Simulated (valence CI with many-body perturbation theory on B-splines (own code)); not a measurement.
Ra⁵⁶⁺: key properties

Calculated by configuration interaction combined with many-body perturbation theory (CI+MBPT): four valence electrons over a frozen Dirac-Fock core [Ar] 3d10, a basis of 11 s, 11 p, 10 d, 8 f, 5 g, 2 h functions for each j, with the one-electron correlation potential Σ1, the two-electron term Σ2, the three-electron term Σ3, Breit, model QED; selected CI, second order for the rest, scaled by the run's own slope (own B-spline code, finite nucleus).

The last digits are not significant, and no measured levels were compared; by estimate large intervals hold to a few tenths of a per cent, small ones and those within an open d or f shell to about a per cent. Among the levels kept, up to 450 cm⁻¹ of a level comes from second order outside the variational space, and about a tenth of that is noise between levels of different J, which matters for small intervals.

Levels are named by their leading jj configuration (3d3/2^4 stands for four electrons in 3d with j = 3/2), which in mixed levels can hold well under half, so a name can repeat and another be missing.

Rates and lifetimes use the calculated energies. Strong lines usually hold to 10 to 20 %, long lifetimes can be off by a factor of two.

What is the ground level?

(4s^2 4p1/2^2) J=0, composition 68 % 4s2.4p2 3P + 31 % 4s2.4p2 1S.

How well does LS coupling describe the low levels?

Among the lowest 20 levels the leading LS term, summed over configurations, holds 59 % on average. For single configurations the figures are 58 % in LS and 97 % in jj coupling. Terms mix most in the J = 2 level at 42.868 Ry, where the leading one holds 30 %.

Where does the other parity begin?

At (4s 4p1/2^2 4p3/2) J=2, 27.448 Ry.

Name the longest-lived excited levels whose lifetime is computed, and their main decay.

(4s^2 4p1/2 4p3/2) J=2 at 17.952 Ry lives 167 ns, mostly by E2 to (4s^2 4p1/2^2) J=0; (4s^2 4p1/2 4p3/2) J=1 at 17.552 Ry lives 11.9 ns, mostly by M1 to (4s^2 4p1/2^2) J=0; (4s^2 4p3/2 4d5/2) J=4 at 54.326 Ry lives 7.65 ns, mostly by M1 to (4s^2 4p1/2 4d5/2) J=3.

What is the ionisation energy?

3684.5 eV; NIST lists 3682 ± 5 eV (theoretical).

Cost: the run behind this needed 2.5 min of wall time on one thread of Arm Neoverse V1. The host was shared, so the time is rough.
